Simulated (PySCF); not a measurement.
HN, triplet, at a GFN2-xTB geometry.

PySCF was given this input:
```python
from pyscf import gto, scf, dft

mol = gto.Mole()
mol.atom = '''
    N    -0.000000   -0.000000   -0.127957
    H     0.000000    0.000000    0.895702
'''
mol.basis = 'cc-pvdz'
mol.charge = 0
mol.spin = 2
mol.verbose = 4
mol.build()

mf = dft.UKS(mol)
mf.xc = 'camb3lyp'
mf.kernel()
mf.analyze()
```

**Question.** What does this run give for the nuclear repulsion energy, <S^2>, HOMO energy, number of basis functions, total energy?

**Answer.** 
- nuclear repulsion energy = 3.6186 Eh
- <S^2> = 2.005
- HOMO energy = -10.72 eV
- number of basis functions = 19
- total energy = -55.1962 Eh

These values belong to the state on which the SCF converged, which isn't shown to be the lowest.
